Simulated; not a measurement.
Task: The hassium ion Hs+, [Rn] 5f14 6d5 7s2. Calculated with a radial shooting solver on a logarithmic mesh with Libxc functionals: non-relativistic Kohn-Sham, exchange-only B88, spin-polarised, spherical densities, point nucleus. Every spin shell is full or empty, so the densities are truly spherical. Functionals are evaluated on that one density, not self-consistently. Rank these orbital-free kinetic functionals by their error against the exact value of the orbitals, and give that value: Thomas-Fermi, von Weizsacker, TF + vW, TF + vW/9, TF + vW/5, LC94, APBEK, Perdew 92, Thakkar, Pearson, LKT, PG1, DePristo-Kress, Ernzerhof.

Result: Exact: 37553.9 hartree. From best to worst, with 100 (|E| - |E exact|)/|E exact| (equal figures are ties): LC94 +0.04, APBEK +0.06, DePristo-Kress -0.20, Ernzerhof -0.44, Perdew 92 -0.62, TF + vW/9 -0.62, Pearson -0.75, Thakkar -0.85, TF + vW/5 +2.22, Thomas-Fermi -4.18, PG1 +11.06, LKT +14.23, TF + vW +27.81, von Weizsacker -68.01.

Run time: the run behind this needed 0.69 s on one thread (processor not recorded).
